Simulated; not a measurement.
Program: an electronic-structure code.

Input:

```yaml
crystal:
  periodic: [false, false, false]
  atoms:
    - { symbol: C, position_ang: [-0.347685, 1.2234, 2.139926] }
    - { symbol: "N", position_ang: [0.026434, 0.146788, 1.246998] }
    - { symbol: C, position_ang: [0.091105, 0.361203, -0.007871] }
    - { symbol: Sn, position_ang: [0.699404, -1.323538, -1.257486] }
    - { symbol: S, position_ang: [-0.027673, -0.990145, -3.581874] }
    - { symbol: H, position_ang: [-0.563686, 2.192283, 1.625692] }
    - { symbol: H, position_ang: [0.465537, 1.38003, 2.880252] }
    - { symbol: H, position_ang: [-1.240111, 0.915867, 2.725604] }
    - { symbol: H, position_ang: [-0.136293, 1.36105, -0.469654] }
    - { symbol: H, position_ang: [0.036234, -2.784602, -0.612894] }
    - { symbol: H, position_ang: [2.422095, -1.409881, -1.381153] }
    - { symbol: H, position_ang: [-1.348461, -1.127654, -3.273538] }
basis:
  gaussian: { orbitals: def2-SVP }
hamiltonian:
  xc: pbe
neb:
  order_check: false
  images: 3
  f_tol: 0.05
  max_iterations: 8
  climbing: false
  final_atoms:
    - { symbol: C, position_ang: [0.01868746, 0.66277688, 1.71958507] }
    - { symbol: "N", position_ang: [-0.13347854, 0.25545948, 0.33510254] }
    - { symbol: C, position_ang: [-0.64001807, 1.03774757, -0.54027772] }
    - { symbol: Sn, position_ang: [0.5610951, -2.02149071, -0.21570994] }
    - { symbol: S, position_ang: [0.36453451, -1.50743216, -2.68216105] }
    - { symbol: H, position_ang: [-0.33890818, 1.69875123, 1.90705612] }
    - { symbol: H, position_ang: [1.08984776, 0.58730453, 2.00042495] }
    - { symbol: H, position_ang: [-0.53773473, -0.04134392, 2.37225101] }
    - { symbol: H, position_ang: [-0.99003265, 2.06025438, -0.27805815] }
    - { symbol: H, position_ang: [-0.70437153, 0.6693164, -1.58658602] }
    - { symbol: H, position_ang: [2.21611287, -1.30197344, -0.18122484] }
    - { symbol: H, position_ang: [-0.82883399, -2.15456924, -2.81639998] }
  initial_path:
    images:
      - { positions_ang: [[-0.347685, 1.2234, 2.139926], [0.026434, 0.146788, 1.246998], [0.091105, 0.361203, -0.007871], [0.699404, -1.323538, -1.257486], [-0.027673, -0.990145, -3.581874], [-0.563686, 2.192283, 1.625692], [0.465537, 1.38003, 2.880252], [-1.240111, 0.915867, 2.725604], [-0.136293, 1.36105, -0.469654], [0.036234, -2.784602, -0.612894], [2.422095, -1.409881, -1.381153], [-1.348461, -1.127654, -3.273538]] }
      - { positions_ang: [[-0.27300691, 1.15158401, 2.11378248], [0.15779904, 0.13433082, 1.21618118], [0.01436606, 0.22001279, -0.03913663], [0.79007481, -1.36179904, -1.28278636], [-0.03838477, -1.07511996, -3.57230332], [-0.26842603, 2.17357188, 1.6745737], [0.32972309, 1.17597916, 2.98837814], [-1.27914158, 0.98272781, 2.42115059], [-0.42953695, 1.08694023, -0.45583636], [-0.05254122, -2.01548671, -0.51086266], [2.4813129, -1.33092777, -1.33950412], [-1.35533845, -1.19701221, -3.17963462]] }
      - { positions_ang: [[-0.19832883, 1.07976803, 2.08763895], [0.28916408, 0.12187365, 1.18536436], [-0.06237288, 0.07882258, -0.07040227], [0.88074563, -1.40006008, -1.30808672], [-0.04909655, -1.16009492, -3.56273265], [0.02683394, 2.15486075, 1.7234554], [0.19390919, 0.97192831, 3.09650428], [-1.31817215, 1.04958861, 2.11669718], [-0.7227809, 0.81283045, -0.44201871], [-0.14131643, -1.24637143, -0.40883133], [2.54053081, -1.25197455, -1.29785524], [-1.36221591, -1.26637041, -3.08573124]] }
      - { positions_ang: [[-0.08982069, 0.87127246, 1.90361201], [0.07784277, 0.18866656, 0.76023345], [-0.35119547, 0.55828507, -0.30533999], [0.72092036, -1.7107754, -0.76189833], [0.15771898, -1.33376354, -3.12244685], [-0.15603712, 1.92680599, 1.81525576], [0.64187847, 0.77961642, 2.54846461], [-0.92795344, 0.50412235, 2.24447409], [-0.85640677, 1.43654242, -0.36003843], [-0.42284398, -0.28852751, -0.99770867], [2.37832184, -1.27697399, -0.73954004], [-1.09552495, -1.71046982, -2.95106561]] }
      - { positions_ang: [[0.01868746, 0.66277688, 1.71958507], [-0.13347854, 0.25545948, 0.33510254], [-0.64001807, 1.03774757, -0.54027772], [0.5610951, -2.02149071, -0.21570994], [0.36453451, -1.50743216, -2.68216105], [-0.33890818, 1.69875123, 1.90705612], [1.08984776, 0.58730453, 2.00042495], [-0.53773473, -0.04134392, 2.37225101], [-0.99003265, 2.06025438, -0.27805815], [-0.70437153, 0.6693164, -1.58658602], [2.21611287, -1.30197344, -0.18122484], [-0.82883399, -2.15456924, -2.81639998]] }
  spring: -5.0
```

Launched with:

```bash
$ dft run input.yaml --threads 2 --pin off --max-ram 3072MiB --backend cpu --events-out ev --progress --plain --runs-dir out
```

Problem. Does this input run?

Solution. The program refused the input.

```
Error: invalid value for `neb.spring`: must be finite and > 0; got -5 eV/Å²
```

The PBE/def2-SVP path search behind this (12 atoms in its input) lasted 0.02 s of wall time on 2 threads of Arm Neoverse V2. The host was shared with other jobs. The program was a development build.
